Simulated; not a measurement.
Values are calculated unless marked as measured or tabulated.
Q: These are the eigenvalues of the occupied orbitals of an atom or ion with whole-number occupations (eV). Code: a radial shooting solver on a logarithmic mesh with Libxc functionals. Model: scalar-relativistic Kohn-Sham, PBE, spin-unpolarised, spherical densities, finite nucleus; Fermi nuclear charge, rms radius of each element as measured or else 0.836 A^(1/3) + 0.57 fm.

orbital  eigenvalue
1s        -167312.3
2s        -34440.39
2p        -27198.28
3s        -10217.07
3p        -8262.979
3d        -6939.523
4s        -3884.890
4p        -3240.306
4d        -2730.139
4f        -2244.515
5s        -1945.057
5p        -1697.520

Which element is it, and in what charge state? The configuration may be excited.

A: Z = 106, seaborgium, charge +43: Sg43+ in [Kr] 4d10 4f14 5s2 5p1. The list shows which subshells hold electrons but not how many an open one holds; the 1s level, -6148.6 hartree, gives Z - s = 110.9 by -(Z - s)^2/2, which with screening and relativity narrows Z to a few neighbours, and the depths of the outer levels then fix element, charge and occupations together.

Time and hardware: the run behind this needed 0.16 s on one thread of Arm Neoverse N1. The host was shared, so the time is rough.
